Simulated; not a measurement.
# Nudged elastic band run: C2H6AlNSe

The input (input.yaml):

```yaml
crystal:
  periodic: [false, false, false]
  atoms:
    - { symbol: C, position_ang: [-1.132345, 0.054088, 1.273395] }
    - { symbol: "N", position_ang: [-0.962753, 1.189116, 0.40719] }
    - { symbol: C, position_ang: [-0.594462, 1.125164, -0.797679] }
    - { symbol: Se, position_ang: [-0.173791, -0.502578, -1.901814] }
    - { symbol: Al, position_ang: [1.881745, -0.977559, -0.921421] }
    - { symbol: H, position_ang: [-0.356077, 0.087886, 2.066965] }
    - { symbol: H, position_ang: [-1.070861, -0.927475, 0.748686] }
    - { symbol: H, position_ang: [-2.10961, 0.135285, 1.79233] }
    - { symbol: H, position_ang: [-0.498336, 2.047773, -1.402477] }
    - { symbol: H, position_ang: [2.695923, -2.195324, -1.555427] }
    - { symbol: H, position_ang: [2.385967, -0.093275, 0.31085] }
basis:
  gaussian: { orbitals: def2-SVP }
hamiltonian:
  xc: pbe
  dispersion: d4
neb:
  order_check: false
  images: 7
  f_tol: 0.05
  max_iterations: 60
  final_atoms:
    - { symbol: C, position_ang: [-1.14933687, 0.00918716, 1.2397901] }
    - { symbol: "N", position_ang: [-1.49784182, 0.51881702, -0.05801138] }
    - { symbol: C, position_ang: [-0.68463903, 1.032593, -0.87350233] }
    - { symbol: Se, position_ang: [1.28505141, 1.36154006, -0.64933341] }
    - { symbol: Al, position_ang: [1.97257082, -0.85245967, -0.82048456] }
    - { symbol: H, position_ang: [-1.87048536, 0.39869481, 1.9883798] }
    - { symbol: H, position_ang: [-0.1113121, 0.2599157, 1.561708] }
    - { symbol: H, position_ang: [-1.26743507, -1.09580622, 1.23791973] }
    - { symbol: H, position_ang: [-1.03809379, 1.4142761, -1.85086436] }
    - { symbol: H, position_ang: [0.87797278, -2.0052973, -0.96724293] }
    - { symbol: H, position_ang: [3.54894902, -1.09835966, -0.78776067] }
  initial_path:
    images:
      - { positions_ang: [[-1.132345, 0.054088, 1.273395], [-0.962753, 1.189116, 0.40719], [-0.594462, 1.125164, -0.797679], [-0.173791, -0.502578, -1.901814], [1.881745, -0.977559, -0.921421], [-0.356077, 0.087886, 2.066965], [-1.070861, -0.927475, 0.748686], [-2.10961, 0.135285, 1.79233], [-0.498336, 2.047773, -1.402477], [2.695923, -2.195324, -1.555427], [2.385967, -0.093275, 0.31085]] }
      - { positions_ang: [[-0.87364789, 0.0719386, 1.20000358], [-0.93439818, 1.18852429, 0.37980431], [-0.67847592, 1.16182546, -0.8463369], [-0.13671309, -0.35782071, -1.97343271], [1.64411798, -1.03502657, -0.81386913], [-0.33906755, 0.13673921, 2.07264174], [-0.56865594, -0.65597986, 0.74748903], [-1.72980066, -0.10275037, 1.52190543], [-0.73251159, 2.0686147, -1.39737171], [2.60257399, -1.85011354, -1.13627214], [1.81197885, -0.6828502, 0.2660365]] }
      - { positions_ang: [[-0.61495077, 0.08978919, 1.12661217], [-0.90604336, 1.18793258, 0.35241862], [-0.76248984, 1.19848691, -0.8949948], [-0.09963519, -0.21306342, -2.04505142], [1.40649095, -1.09249413, -0.70631727], [-0.3220581, 0.18559242, 2.07831848], [-0.06645088, -0.38448472, 0.74629206], [-1.34999131, -0.34078575, 1.25148087], [-0.96668718, 2.0894564, -1.39226642], [2.50922498, -1.50490308, -0.71711729], [1.2379907, -1.2724254, 0.221223]] }
      - { positions_ang: [[-0.35625366, 0.10763979, 1.05322075], [-0.87768854, 1.18734086, 0.32503293], [-0.84650376, 1.23514837, -0.9436527], [-0.06255728, -0.06830613, -2.11667013], [1.16886393, -1.1499617, -0.5987654], [-0.30504865, 0.23444562, 2.08399523], [0.43575418, -0.11298958, 0.74509508], [-0.97018197, -0.57882112, 0.9810563], [-1.20086278, 2.11029811, -1.38716113], [2.41587597, -1.15969262, -0.29796243], [0.66400255, -1.8620006, 0.1764095]] }
      - { positions_ang: [[-0.09755655, 0.12549039, 0.97982933], [-0.84933372, 1.18674915, 0.29764724], [-0.93051768, 1.27180982, -0.9923106], [-0.02547937, 0.07645116, -2.18828884], [0.9312369, -1.20742926, -0.49121353], [-0.2880392, 0.28329883, 2.08967197], [0.93795925, 0.15850556, 0.74389811], [-0.59037262, -0.8168565, 0.71063173], [-1.43503837, 2.13113981, -1.38205584], [2.32252696, -0.81448215, 0.12119243], [0.0900144, -2.4515758, 0.131596]] }
      - { positions_ang: [[-0.36050163, 0.09641458, 1.04481952], [-1.01146075, 1.01976612, 0.20873258], [-0.86904802, 1.21200562, -0.96260853], [0.30215332, 0.39772339, -1.80354999], [1.19157038, -1.11868686, -0.57353129], [-0.68365074, 0.31214783, 2.06434893], [0.67564141, 0.18385809, 0.94835059], [-0.75963823, -0.88659393, 0.84245373], [-1.33580222, 1.95192388, -1.49925797], [1.96138842, -1.11218594, -0.15091641], [0.95474806, -2.11327177, -0.09824316]] }
      - { positions_ang: [[-0.62344671, 0.06733878, 1.10980972], [-1.17358777, 0.85278309, 0.11981793], [-0.80757835, 1.15220141, -0.93290647], [0.62978602, 0.71899561, -1.41881113], [1.45190386, -1.02994447, -0.65584905], [-1.07926228, 0.34099682, 2.03902588], [0.41332357, 0.20921063, 1.15280306], [-0.92890385, -0.95633136, 0.97427573], [-1.23656608, 1.77270795, -1.6164601], [1.60024987, -1.40988973, -0.42302525], [1.81948171, -1.77496773, -0.32808233]] }
      - { positions_ang: [[-0.88639179, 0.03826297, 1.17479991], [-1.33571479, 0.68580005, 0.03090328], [-0.74610869, 1.09239721, -0.9032044], [0.95741872, 1.04026784, -1.03407227], [1.71223734, -0.94120207, -0.7381668], [-1.47487382, 0.36984582, 2.01370284], [0.15100574, 0.23456316, 1.35725553], [-1.09816946, -1.02606879, 1.10609773], [-1.13732993, 1.59349203, -1.73366223], [1.23911132, -1.70759352, -0.69513409], [2.68421537, -1.4366637, -0.5579215]] }
      - { positions_ang: [[-1.14933687, 0.00918716, 1.2397901], [-1.49784182, 0.51881702, -0.05801138], [-0.68463903, 1.032593, -0.87350233], [1.28505141, 1.36154006, -0.64933341], [1.97257082, -0.85245967, -0.82048456], [-1.87048536, 0.39869481, 1.9883798], [-0.1113121, 0.2599157, 1.561708], [-1.26743507, -1.09580622, 1.23791973], [-1.03809379, 1.4142761, -1.85086436], [0.87797278, -2.0052973, -0.96724293], [3.54894902, -1.09835966, -0.78776067]] }
```

Launched with:

```bash
$ dft run input.yaml --threads 2 --pin off --max-ram 3072MiB --backend cpu --events-out ev --progress --plain --runs-dir out
```

Output, in part (warnings, iteration lines):

```
NEB end point (image 0): max|allowed force component| = 4.170e-2 eV/Å (the criterion of neb.relax_end_points is 1.000e-2)
NEB end point (image 8): max|allowed force component| = 1.030e-2 eV/Å (the criterion of neb.relax_end_points is 1.000e-2)
NEB iter   1: max|band force component| = 2.735e2 eV/Å  barrier→ = 84.3335 eV  barrier← = 84.3339 eV  Δτ_max = 0.1997 Å  (351 SCF iters)
NEB iter   2: max|band force component| = 8.589e1 eV/Å  barrier→ = 34.6175 eV  barrier← = 34.6179 eV  Δτ_max = 0.1984 Å  (276 SCF iters)
NEB iter   3: max|band force component| = 5.941e1 eV/Å  barrier→ = 22.6316 eV  barrier← = 22.6320 eV  Δτ_max = 0.1978 Å  (275 SCF iters)
NEB iter   4: max|band force component| = 3.237e1 eV/Å  barrier→ = 14.5256 eV  barrier← = 14.5260 eV  Δτ_max = 0.1979 Å  (257 SCF iters)
NEB iter   5: max|band force component| = 1.480e1 eV/Å  barrier→ = 8.4686 eV  barrier← = 8.4690 eV  Δτ_max = 0.1965 Å  (229 SCF iters)
NEB iter   6: max|band force component| = 7.942e0 eV/Å  barrier→ = 5.7459 eV  barrier← = 5.7463 eV  Δτ_max = 0.1981 Å  (229 SCF iters)
NEB iter   7: max|band force component| = 3.175e0 eV/Å  barrier→ = 3.6038 eV  barrier← = 3.6042 eV  Δτ_max = 0.1936 Å  (230 SCF iters)
NEB iter   8: max|band force component| = 2.237e0 eV/Å  barrier→ = 2.5963 eV  barrier← = 2.5967 eV  Δτ_max = 0.1958 Å  (227 SCF iters)
NEB iter   9: max|band force component| = 1.811e0 eV/Å  barrier→ = 2.1592 eV  barrier← = 2.1596 eV  Δτ_max = 0.1011 Å  (228 SCF iters)
NEB iter  10: max|band force component| = 1.795e0 eV/Å  barrier→ = 1.7607 eV  barrier← = 1.7611 eV  Δτ_max = 0.2000 Å  (222 SCF iters)
NEB iter  11: max|band force component| = 1.644e0 eV/Å  barrier→ = 1.2923 eV  barrier← = 1.2927 eV  Δτ_max = 0.2000 Å  (241 SCF iters)
NEB iter  12: max|band force component| = 1.518e0 eV/Å  barrier→ = 0.7893 eV  barrier← = 0.7897 eV  Δτ_max = 0.2000 Å  (227 SCF iters)
NEB iter  13: max|band force component| = 1.615e0 eV/Å  barrier→ = 0.5498 eV  barrier← = 0.5502 eV  Δτ_max = 0.1950 Å  (232 SCF iters)
NEB iter  14: max|band force component| = 7.905e-1 eV/Å  barrier→ = 0.3454 eV  barrier← = 0.3458 eV  Δτ_max = 0.1915 Å  (218 SCF iters)
NEB iter  15: max|band force component| = 4.607e-1 eV/Å  barrier→ = 0.2095 eV  barrier← = 0.2099 eV  CI = image 6  Δτ_max = 0.1972 Å  (220 SCF iters)
NEB iter  16: max|band force component| = 2.727e-1 eV/Å  barrier→ = 0.1265 eV  barrier← = 0.1269 eV  CI = image 6  Δτ_max = 0.1471 Å  (224 SCF iters)
NEB iter  17: max|band force component| = 2.774e-1 eV/Å  barrier→ = 0.1211 eV  barrier← = 0.1215 eV  CI = image 6  Δτ_max = 0.1033 Å  (228 SCF iters)
NEB iter  18: max|band force component| = 1.668e-1 eV/Å  barrier→ = 0.1040 eV  barrier← = 0.1044 eV  CI = image 6  Δτ_max = 0.1027 Å  (226 SCF iters)
NEB iter  19: max|band force component| = 2.369e-1 eV/Å  barrier→ = 0.1015 eV  barrier← = 0.1019 eV  CI = image 6  Δτ_max = 0.0517 Å  (226 SCF iters)
NEB iter  20: max|band force component| = 1.801e-1 eV/Å  barrier→ = 0.0990 eV  barrier← = 0.0994 eV  CI = image 6  Δτ_max = 0.0513 Å  (228 SCF iters)
NEB iter  21: max|band force component| = 1.243e-1 eV/Å  barrier→ = 0.0952 eV  barrier← = 0.0956 eV  CI = image 6  Δτ_max = 0.0515 Å  (231 SCF iters)
NEB iter  22: max|band force component| = 1.219e-1 eV/Å  barrier→ = 0.0943 eV  barrier← = 0.0947 eV  CI = image 6  Δτ_max = 0.0515 Å  (229 SCF iters)
NEB iter  23: max|band force component| = 1.114e-1 eV/Å  barrier→ = 0.0938 eV  barrier← = 0.0942 eV  CI = image 6  Δτ_max = 0.0515 Å  (232 SCF iters)
NEB iter  24: max|band force component| = 8.628e-2 eV/Å  barrier→ = 0.0945 eV  barrier← = 0.0949 eV  CI = image 6  Δτ_max = 0.0516 Å  (233 SCF iters)
NEB iter  25: max|band force component| = 6.805e-2 eV/Å  barrier→ = 0.0920 eV  barrier← = 0.0924 eV  CI = image 6  Δτ_max = 0.0516 Å  (234 SCF iters)
NEB iter  26: max|band force component| = 7.010e-2 eV/Å  barrier→ = 0.0892 eV  barrier← = 0.0896 eV  CI = image 6  Δτ_max = 0.0515 Å  (232 SCF iters)
NEB iter  27: max|band force component| = 7.678e-2 eV/Å  barrier→ = 0.0893 eV  barrier← = 0.0897 eV  CI = image 6  Δτ_max = 0.0515 Å  (233 SCF iters)
NEB iter  28: max|band force component| = 7.567e-2 eV/Å  barrier→ = 0.0867 eV  barrier← = 0.0871 eV  CI = image 6  Δτ_max = 0.0516 Å  (231 SCF iters)
NEB iter  29: max|band force component| = 1.561e-1 eV/Å  barrier→ = 0.0874 eV  barrier← = 0.0878 eV  CI = image 6  Δτ_max = 0.0258 Å  (232 SCF iters)
NEB iter  30: max|band force component| = 7.335e-2 eV/Å  barrier→ = 0.0868 eV  barrier← = 0.0872 eV  CI = image 6  Δτ_max = 0.0515 Å  (236 SCF iters)
NEB iter  31: max|band force component| = 6.939e-2 eV/Å  barrier→ = 0.0864 eV  barrier← = 0.0868 eV  CI = image 6  Δτ_max = 0.0516 Å  (234 SCF iters)
NEB iter  32: max|band force component| = 5.893e-2 eV/Å  barrier→ = 0.0880 eV  barrier← = 0.0884 eV  CI = image 6  Δτ_max = 0.0514 Å  (231 SCF iters)
NEB iter  33: max|band force component| = 7.349e-2 eV/Å  barrier→ = 0.0883 eV  barrier← = 0.0887 eV  CI = image 6  Δτ_max = 0.0258 Å  (232 SCF iters)
NEB iter  34: max|band force component| = 8.113e-2 eV/Å  barrier→ = 0.0885 eV  barrier← = 0.0889 eV  CI = image 6  Δτ_max = 0.0129 Å  (236 SCF iters)
NEB iter  35: max|band force component| = 6.480e-2 eV/Å  barrier→ = 0.0887 eV  barrier← = 0.0891 eV  CI = image 6  Δτ_max = 0.0129 Å  (225 SCF iters)
NEB iter  36: max|band force component| = 7.818e-2 eV/Å  barrier→ = 0.0889 eV  barrier← = 0.0893 eV  CI = image 6  Δτ_max = 0.0129 Å  (227 SCF iters)
NEB iter  37: max|band force component| = 1.027e-1 eV/Å  barrier→ = 0.0891 eV  barrier← = 0.0895 eV  CI = image 6  Δτ_max = 0.0258 Å  (206 SCF iters)
NEB iter  38: max|band force component| = 1.002e-1 eV/Å  barrier→ = 0.0894 eV  barrier← = 0.0898 eV  CI = image 6  Δτ_max = 0.0516 Å  (227 SCF iters)
NEB iter  39: max|band force component| = 8.503e-2 eV/Å  barrier→ = 0.0895 eV  barrier← = 0.0899 eV  CI = image 6  Δτ_max = 0.0515 Å  (224 SCF iters)
NEB iter  40: max|band force component| = 1.010e-1 eV/Å  barrier→ = 0.0898 eV  barrier← = 0.0902 eV  CI = image 6  Δτ_max = 0.0258 Å  (231 SCF iters)
NEB iter  41: max|band force component| = 9.260e-2 eV/Å  barrier→ = 0.0898 eV  barrier← = 0.0902 eV  CI = image 6  Δτ_max = 0.0258 Å  (227 SCF iters)
NEB iter  42: max|band force component| = 7.808e-2 eV/Å  barrier→ = 0.0898 eV  barrier← = 0.0902 eV  CI = image 6  Δτ_max = 0.0258 Å  (225 SCF iters)
NEB iter  43: max|band force component| = 7.578e-2 eV/Å  barrier→ = 0.0898 eV  barrier← = 0.0902 eV  CI = image 6  Δτ_max = 0.0259 Å  (215 SCF iters)
NEB iter  44: max|band force component| = 7.586e-2 eV/Å  barrier→ = 0.0899 eV  barrier← = 0.0903 eV  CI = image 6  Δτ_max = 0.0258 Å  (213 SCF iters)
NEB iter  45: max|band force component| = 7.382e-2 eV/Å  barrier→ = 0.0899 eV  barrier← = 0.0903 eV  CI = image 6  Δτ_max = 0.0258 Å  (215 SCF iters)
NEB iter  46: max|band force component| = 7.744e-2 eV/Å  barrier→ = 0.0899 eV  barrier← = 0.0903 eV  CI = image 6  Δτ_max = 0.0129 Å  (215 SCF iters)
NEB iter  47: max|band force component| = 7.591e-2 eV/Å  barrier→ = 0.0899 eV  barrier← = 0.0903 eV  CI = image 6  Δτ_max = 0.0129 Å  (210 SCF iters)
NEB iter  48: max|band force component| = 7.197e-2 eV/Å  barrier→ = 0.0900 eV  barrier← = 0.0904 eV  CI = image 6  Δτ_max = 0.0129 Å  (199 SCF iters)
NEB iter  49: max|band force component| = 7.787e-2 eV/Å  barrier→ = 0.0900 eV  barrier← = 0.0904 eV  CI = image 6  Δτ_max = 0.0258 Å  (220 SCF iters)
NEB iter  50: max|band force component| = 7.115e-2 eV/Å  barrier→ = 0.0900 eV  barrier← = 0.0904 eV  CI = image 6  Δτ_max = 0.0517 Å  (216 SCF iters)
NEB iter  51: max|band force component| = 6.091e-2 eV/Å  barrier→ = 0.0900 eV  barrier← = 0.0904 eV  CI = image 6  Δτ_max = 0.0518 Å  (213 SCF iters)
NEB iter  52: max|band force component| = 5.346e-2 eV/Å  barrier→ = 0.0900 eV  barrier← = 0.0904 eV  CI = image 6  Δτ_max = 0.0519 Å  (191 SCF iters)
NEB iter  53: max|band force component| = 8.932e-2 eV/Å  barrier→ = 0.0900 eV  barrier← = 0.0904 eV  CI = image 6  Δτ_max = 0.0259 Å  (186 SCF iters)
NEB iter  54: max|band force component| = 9.514e-2 eV/Å  barrier→ = 0.0900 eV  barrier← = 0.0904 eV  CI = image 6  Δτ_max = 0.0129 Å  (182 SCF iters)
NEB iter  55: max|band force component| = 8.997e-2 eV/Å  barrier→ = 0.0900 eV  barrier← = 0.0904 eV  CI = image 6  Δτ_max = 0.0129 Å  (193 SCF iters)
NEB iter  56: max|band force component| = 7.244e-2 eV/Å  barrier→ = 0.0900 eV  barrier← = 0.0904 eV  CI = image 6  Δτ_max = 0.0129 Å  (194 SCF iters)
NEB iter  57: max|band force component| = 7.597e-2 eV/Å  barrier→ = 0.0900 eV  barrier← = 0.0904 eV  CI = image 6  Δτ_max = 0.0129 Å  (204 SCF iters)
NEB iter  58: max|band force component| = 9.356e-2 eV/Å  barrier→ = 0.0900 eV  barrier← = 0.0904 eV  CI = image 6  Δτ_max = 0.0129 Å  (205 SCF iters)
NEB iter  59: max|band force component| = 1.163e-1 eV/Å  barrier→ = 0.0900 eV  barrier← = 0.0904 eV  CI = image 6  Δτ_max = 0.0258 Å  (203 SCF iters)
NEB iter  60: max|band force component| = 1.449e-1 eV/Å  barrier→ = 0.0900 eV  barrier← = 0.0904 eV  CI = image 6  Δτ_max = 0.0517 Å  (194 SCF iters)
Error: NEB band did not converge after 60 iterations: max|band force component| = 1.45e-1 eV/Å (threshold 5.0e-2); raise `neb.max_iterations` in a new run, which can start from the last band evaluated (`neb.initial_path`, with `crystal.atoms` and `neb.final_atoms` set to its first and last images), …
```

It did not converge within its limit. The band didn't meet its force threshold, so its energies are provisional: the largest band force was still 0.14 eV/Å, and over the last iterations the top stayed at 0.09 eV. Neighbouring images lie up to 2.1 Å apart, so the band is torn or far too coarse.

Final band (atoms are numbered from 1 in the order of the input):

```tsv
image	path coordinate (Å)	energy (eV)	dihedral C3–Se4–Al5–H10 (°)
0	0.00	0.000	-176
1	2.05	0.073	179
2	4.10	0.079	-180
3	6.15	0.019	-135
4	8.20	0.046	-76
5	10.29	0.017	-7
6	12.37	0.090	0
7	13.85	0.044	-1
8	15.33	0.000	-3
```

Run time: 8.3 min on 2 threads of Intel(R) Xeon(R) 6975P-C (Granite Rapids), with other jobs on the host, peak memory 0.2 GiB.
